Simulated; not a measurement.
Task: Valence configurations of Es II (all share [Rn]). Method: Dirac Kohn-Sham, PBE, spin-unpolarised, spherical densities, point nucleus; open shells fill j = l - 1/2 first; computed with a radial shooting solver on a logarithmic mesh with Libxc functionals. Order these by energy: 5f9 6d2 7s1; 5f11 6d1; 5f11 7s1; 5f9 7s1 7p2; 5f10 6d1 7s1; 5f10 7s2; 5f12; 5f10.5 7s1 7p0.5; 5f9.5 6d1.5 7s1; 5f11 7s0.5 7p0.5.

Result: From the lowest, in eV above it: 5f11 7s1 0.000; 5f12 1.033; 5f11 7s0.5 7p0.5 1.759; 5f10 7s2 2.703; 5f10.5 7s1 7p0.5 2.713; 5f11 6d1 2.836; 5f10 6d1 7s1 4.814; 5f9.5 6d1.5 7s1 8.282; 5f9 6d2 7s1 12.490; 5f9 7s1 7p2 18.870. NIST lists [Rn] 5f11 7s1 as the ground configuration; this level of theory agrees among the configurations tried. The energies are those of spherical spin-averaged densities, not of single terms.

Run times: 10 timed runs behind this took 0.23 to 0.28 s of wall time each (median 0.25 s), on one thread (processor not recorded).
